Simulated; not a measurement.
Input:

Input:
```yaml
crystal:
  periodic: [false, false, false]
  atoms:
    - {symbol: In, position_ang: [-0.00000000, -0.00000000, -1.08152155]}
    - {symbol: Br, position_ang: [0.00000000, 0.00000000, 1.51413017]}
basis:
  gaussian:
    orbitals: def2-TZVPD
hamiltonian:
  xc: {name: PBE0}
total_charge: -1
magnetization: {spin_polarized: true, initial_magnetization: 1}
```

**Question.** What final total energy does it print?

**Answer.** -2764.09499 Eh (PBE0/def2-TZVPD). The basis has 113 functions.

This state (charge -1, doublet) is run at the relaxed geometry of the species with charge 0 and multiplicity 1.
